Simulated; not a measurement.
Values are calculated unless marked as measured or tabulated.
Pt2+, 76 electrons, occupied as [Xe] 4f14 5d8 (the NIST ground configuration).

Level of theory: scalar-relativistic Kohn-Sham, Wu-Cohen GGA, spin-polarised, spherical densities, finite nucleus; open shells are filled with parallel spins first (spin-orbit coupling, left out, can overturn this in heavy ions); Fermi nuclear charge, rms radius 5.427 fm (a radial shooting solver on a logarithmic mesh with Libxc functionals).

Energy parts (eV):
total: -500890.86
kinetic: 558325.35
electron-nucleus: -1242924.77
Hartree: 193295.18
exchange-correlation: -9586.62

Orbitals (lengths in bohr, moments of r in powers of bohr; r(max) is where P^2 peaks):
| orbital | occ. | eigenvalue (eV) | r(max) |
|---|---|---|---|
| 1s up | 1 | -78411.06 | 0.01062 |
| 1s down | 1 | -78411.06 | 0.01062 |
| 2s up | 1 | -13793.00 | 0.06124 |
| 2s down | 1 | -13792.87 | 0.06124 |
| 2p up | 3 | -11961.92 | 0.05058 |
| 2p down | 3 | -11961.81 | 0.05058 |
| 3s up | 1 | -3255.864 | 0.1726 |
| 3s down | 1 | -3255.811 | 0.1726 |
| 3p up | 3 | -2722.313 | 0.1717 |
| 3p down | 3 | -2722.254 | 0.1717 |
| 3d up | 5 | -2142.172 | 0.1398 |
| 3d down | 5 | -2142.074 | 0.1398 |
| 4s up | 1 | -715.9556 | 0.3899 |
| 4s down | 1 | -715.8185 | 0.3899 |
| 4p up | 3 | -540.8780 | 0.4100 |
| 4p down | 3 | -540.7472 | 0.4100 |
| 4d up | 5 | -327.8755 | 0.4181 |
| 4d down | 5 | -327.7233 | 0.4181 |
| 4f up | 7 | -91.2392 | 0.3849 |
| 4f down | 7 | -91.0149 | 0.3848 |
| 5s up | 1 | -123.1993 | 0.8692 |
| 5s down | 1 | -122.2436 | 0.8677 |
| 5p up | 3 | -77.4173 | 0.9778 |
| 5p down | 3 | -76.2392 | 0.9754 |
| 5d up | 5 | -26.5177 | 1.247 |
| 5d down | 3 | -25.1936 | 1.244 |

The highest occupied level is 5d down at -25.194 eV. The density falls to 0.001 e/bohr^3 at r = 3.55 bohr. Spin moment in Bohr magnetons: 2.

Cost: the calculation behind this needed 0.27 s of wall time on one thread (processor not recorded).
